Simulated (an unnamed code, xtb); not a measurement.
## C2H4BFN−: where a starting geometry ends

The starting geometry of this gas-phase singlet has its atoms placed at random.

```xyz
9

C    -0.4901   -0.8715    0.0267
C     1.4927    0.8042   -1.4200
B     2.1115    0.0527    0.4803
F     1.2259    1.8798   -1.0967
N     0.7834   -0.6597    1.0960
H     1.7956   -0.3066    1.4993
H    -1.2649   -2.1207   -0.2963
H     1.2750   -0.2592   -2.0000
H    -0.4860   -0.5825    1.5052
```

Question: One run relaxed it with r2SCAN-D4/def2-SVPD. What is a likely outcome?

Answer: It ends as `C=N/[BH-]=C/F`. Distances that change by over a tenth: C2–F4 (1.15 → 1.42 Å), C2–H8 (1.23 → 1.10 Å). Contacts that open: N5–H6 (1.15 → 2.32 Å). Contacts that close: C1–N5 (1.68 → 1.27 Å), C1–H7 (1.51 → 1.11 Å), C1–H9 (1.51 → 1.12 Å), C2–B3 (2.14 → 1.46 Å).

The energy falls by 16.72 eV over 19 steps:

```json
{"step": "1", "E − E(last) (eV)": "16.716"}
{"step": "3", "E − E(last) (eV)": "10.093"}
{"step": "5", "E − E(last) (eV)": "5.870"}
{"step": "7", "E − E(last) (eV)": "2.239"}
{"step": "9", "E − E(last) (eV)": "0.824"}
{"step": "11", "E − E(last) (eV)": "0.193"}
{"step": "13", "E − E(last) (eV)": "0.018"}
{"step": "15", "E − E(last) (eV)": "0.000"}
{"step": "17", "E − E(last) (eV)": "0.000"}
{"step": "19", "E − E(last) (eV)": "0.000"}
```

Final geometry (Å):

```csv
atom,x (Å),y (Å),z (Å)
C,-0.4760,-1.3427,0.4173
C,1.3685,0.7537,-0.7853
B,1.5659,-0.0446,0.4211
F,2.1554,1.8851,-1.1111
N,0.7827,-1.2870,0.5932
H,2.4116,0.2194,1.2663
H,-1.0161,-2.3127,0.4435
H,0.7519,0.5058,-1.6610
H,-1.1009,-0.4405,0.2104
```

From the same start GFN2-xTB ends elsewhere, differing in C1–H9 (2.03 against 1.12 Å here), N5–H9 (1.03 against 2.10 Å here).

From so rough a start the end depends on the optimiser's path, so another program may land elsewhere. No frequencies were run, so the end isn't proven a minimum. Run with the unnamed code, 3.1 min on 2 threads of AMD EPYC (Zen 3), on a shared host.
